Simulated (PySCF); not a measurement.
Predicted microwave data (PBE0/pcSseg-1 in PySCF (dipole) on a GFN2-xTB geometry, gas phase) for one isomer of C7H16O:

* Rotational constants: A = 2432, B = 1322, C = 1097 MHz
* Dipole components: |μa| = 1.12 D, |μb| = 1.26 D, |μc| = 0.13 D
* Inertial defect: -129.52 u·Å²
* κ: -0.66

Question: Which structure is it? (One computed conformer of each.)
A. `[CH3:1][CH:2]([CH3:3])[C@@H:4]([CH3:5])[C@@H:6]([CH3:7])[OH:8]` with C1–C2–C4–C5 165°, C2–C4–C6–C7 155°, C4–C6–O8–H -65°
B. `[CH3:1][CH2:2][O:3][C:4]([CH3:5])([CH3:6])[CH2:7][CH3:8]` with C1–C2–O3–C4 -175°, C2–O3–C4–C5 -174°, O3–C4–C7–C8 52° (ethyl tert-amyl ether)
C. `[CH3:1][CH2:2][C:3]([CH3:4])([CH3:5])[CH2:6][CH2:7][OH:8]` with C1–C2–C3–C4 -178°, C2–C3–C6–C7 -56°, C3–C6–C7–O8 178°, C6–C7–O8–H 57° (3,3-dimethylpentan-1-ol)

Answer: C. It is CCC(C)(C)CCO, an asymmetric top, point group C1. The candidates at the same level (rigid rotor, commonest isotopes):

```csv
SMILES,A (MHz),B (MHz),C (MHz),μa (D),μb (D),μc (D),Δ (u·Å²),point group,rotor
CC(C)[C@@H](C)[C@@H](C)O,2545,1408,1341,0.35,0.04,1.55,-180.56,C1,asymmetric top
CCC(C)(C)CCO,2432,1322,1097,1.12,1.26,0.13,-129.52,C1,asymmetric top
CCOC(C)(C)CC,2433,1459,1198,0.20,0.14,1.13,-132.40,C1,asymmetric top
```

`CC(C)[C@@H](C)[C@@H](C)O` has C 22 % too high; `CCOC(C)(C)CC` has B 10 % too high. No structure here is proved a minimum.

Timing: 3 timed runs behind this (PBE0/pcSseg-1 NMR shielding; inputs of 24 atoms) needed 41 to 54 s of wall time each, on one thread of Intel Xeon Platinum 8488C (where recorded). Some hosts were shared with other jobs, which can slow a run.
